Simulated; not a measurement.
`C[O][Mo](=[NH])(=[NH])[F]` + `[OH][Ge]([OH])([Cl])[Cl]` → `C[O][Ge]([OH])([Cl])[Cl]` + `[NH]=[Mo](=[NH])([OH])[F]`  (substitution at a C–O bond)

Computed with an electronic-structure code on PBE0-D4/def2-TZVP structures; ΔE is electronic, products minus reactants. CBS: MP2 limit from def2 TZ/QZ plus the TZ coupled-cluster correction, frozen cores. DFT in def2-TZVPP. B3LYP here is the variant with VWN-RPA as its local correlation; programs differ in this. Elements past krypton have def2 core potentials. For Ge, Mo outer-core shells are correlated without core-valence functions, which leaves a few kJ/mol of doubt a bond. Scalar relativity is left out up to krypton. Each species was taken in one conformer, which may not be the lowest.

`C[O][Mo](=[NH])(=[NH])[F]`:

```xyz
11

C     0.606    1.809    0.527
O     0.855    0.669   -0.252
Mo   -0.141   -0.824   -0.742
N     0.659   -2.232   -0.165
N    -1.686   -0.690    0.014
F    -0.374   -0.955   -2.590
H     1.113    1.715    1.492
H     1.005    2.684    0.005
H    -0.466    1.951    0.696
H     0.818   -3.073    0.370
H    -2.388   -1.052    0.645
```

`[OH][Ge]([OH])([Cl])[Cl]`:

Cartesian coordinates in Å:
```
O 0.436 -1.425 -0.045
Ge -0.062 0.246 -0.217
O 0.630 1.136 1.112
Cl 0.651 1.136 -1.999
Cl -2.194 0.332 -0.230
H -0.114 -2.038 -0.540
H 0.653 0.613 1.919
```

`C[O][Ge]([OH])([Cl])[Cl]`:

Cartesian coordinates in Å:
```
C 1.057 1.262 0.070
O 0.712 -0.087 0.338
Ge -0.841 -0.732 -0.137
O -0.857 -2.401 0.369
Cl -1.116 -0.586 -2.240
Cl -2.428 0.337 0.789
H 2.061 1.422 0.465
H 1.064 1.468 -1.005
H 0.370 1.957 0.563
H -0.021 -2.638 0.785
```

`[NH]=[Mo](=[NH])([OH])[F]`:

Z-matrix (Å, degrees):
```
Mo
N 1 1.718
O 1 1.884 2 107.3
N 1 1.721 2 109.9 3 117.8
F 1 1.864 2 109.1 3 -123.2
H 2 1.010 1 155.9 3 -120.4
H 3 0.961 1 119.3 2 136.5
H 4 1.011 1 152.0 2 2.0
```

Is it downhill or uphill in electronic energy at CCSD(T)/CBS, and by how much? (Estimate.)

The calculation gave: Uphill: ΔE = +5.7 kJ/mol.

What do these levels give: PBE0-D4, B3LYP-D4, ωB97X-V, B2PLYP, PBE, r2SCAN, PBE0, B3LYP, CCSD(T)/def2-TZVPP, MP2/def2-QZVPP, HF/CBS(def2), CCSD/CBS(def2)? (An estimate is asked.)

The calculation gave: PBE0-D4 6.8, B3LYP-D4 7.1, ωB97X-V 4.0, B2PLYP 8.3, PBE 8.1, r2SCAN 7.3, PBE0 7.4, B3LYP 8.1, CCSD(T)/def2-TZVPP 6.6, MP2/def2-QZVPP 8.2, HF/CBS(def2) 6.1, CCSD/CBS(def2) 4.5 kJ/mol.

Largest T1 diagnostic among the species: 0.022, so the coupled-cluster value is less sure than usual.

Wall times of runs on species here (7 to 11 atoms): PBE0-D4/def2-TZVPP single point (4 runs), 1.3 to 6.5 s each on 2 to 4 threads, plus one NVIDIA H100 GPU for one of the runs; wB97X-V/def2-TZVPP single point (4 runs), 3.3 to 13 s each on 2 to 4 threads, plus one NVIDIA H100 GPU for one of the runs; PBE0-D4/def2-TZVP relaxation (4 runs), 12 s to 2.8 min each on 2 to 4 threads, plus one NVIDIA H100 GPU for one of the runs; PBE0-D4/def2-TZVP vibrational analysis (3 runs), 51 s to 3.7 min each on 4 threads. They ran on various AMD EPYC, Arm Neoverse and Intel Xeon processors. The hosts and some GPUs were shared with other jobs. The program was a development build.
